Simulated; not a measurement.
Reactions of C₂H₈GeOSe, SMILES `C[O][GeH]([CH3])[SeH]`.

Program: an electronic-structure code. Geometries: PBE0-D4/def2-TZVP. ΔE: electronic, gas phase. CBS: MP2 limit from def2 TZ/QZ plus the TZ coupled-cluster correction, frozen cores. This one scheme is used for every species. Functionals use def2-TZVPP. B3LYP here is the variant with VWN-RPA as its local correlation; programs differ in this. Elements past krypton have def2 core potentials. For Ge, Hf, Se outer-core shells are correlated without core-valence functions, which leaves a few kJ/mol of doubt a bond. Scalar relativity is left out up to krypton. Each species was taken in one conformer, which may not be the lowest.

| reaction | MP2/CBS(def2) (kcal/mol) | B3LYP-D4 (kcal/mol) | ωB97M-V (kcal/mol) | HF/CBS(def2) (kcal/mol) |
| --- | --- | --- | --- | --- |
| `C[O][GeH]([CH3])[SeH]` + `CC(C)(C)N` → `C[O][GeH]([CH3])[NH]C(C)(C)C` + H₂Se | 12.1 | 12.2 | 11.7 | 13.9 |
| `C[O][GeH]([CH3])[SeH]` + HCl → `C[O][GeH]([Cl])[SeH]` + CH₄ | -21.8 | -23.2 | -22.3 | -24.7 |
| `C[O][GeH]([CH3])[SeH]` + `[NH2][Zn][OH]` → `[CH3][GeH]([OH])[SeH]` + `C[O][Zn][NH2]` | 3.0 | 1.9 | 2.0 | 0.0 |
| `C[O][GeH]([CH3])[SeH]` + H–F → `C[O][GeH]([F])[SeH]` + CH₄ | -16.7 | -20.9 | -20.1 | -25.0 |
| `C[O][GeH]([CH3])[SeH]` + H₂ → `[CH3][GeH2][SeH]` + CH₃OH | 6.8 | 5.3 | 4.5 | -0.2 |
| `C[O][GeH]([CH3])[SeH]` + HCl → `[CH3][GeH]([Cl])[SeH]` + CH₃OH | -10.6 | -10.6 | -10.8 | -12.8 |
| `C[O][GeH]([CH3])[SeH]` + SiH₄ → H₂Se + `C[O][GeH]([CH3])[SiH3]` | 16.3 | 14.0 | 14.4 | 16.2 |
| `C[O][GeH]([CH3])[SeH]` → `C[O][GeH]` + `C[SeH]` | 55.2 | 45.6 | 48.4 | 45.8 |
| `C[O][GeH]([CH3])[SeH]` + `CC(=N)O` → `C/N=C(\C)O` + `[CH3][GeH]([OH])[SeH]` | -7.0 | -5.1 | -5.6 | -3.8 |
| `C[O][GeH]([CH3])[SeH]` + `C[S][Hf]([OH])([F])[Cl]` → `C[O][Hf]([F])([Cl])[S]C` + `C[O][GeH2][SeH]` | 21.9 | 18.0 | 19.4 | 16.0 |

(1) Give the CCSD(T)/CBS values in the same order. (Best estimate.)

Largest T1 diagnostic: 0.017, for `[NH2][Zn][OH]`.

Answers

(1) The program gave: 11.4, -21.1, 2.5, -17.5, 5.0, -10.1, 14.2, 51.0, -5.9, 20.3 kcal/mol.

Wall-clock times of runs on species here (2 to 26 atoms): PBE0-D4/def2-TZVPP single point (25 runs), 0.05 to 15 s each on 2 to 6 threads, plus one NVIDIA H100 GPU for 4 of the runs; PBE0-D4/def2-TZVP vibrational analysis (17 runs), 0.15 s to 5.1 min each on 2 to 4 threads, plus one NVIDIA H100 GPU for one of the runs. They ran on various AMD EPYC, Arm Neoverse and Intel Xeon processors (where recorded). Some hosts and some GPUs were shared, so the times are rough. The program was a development build.
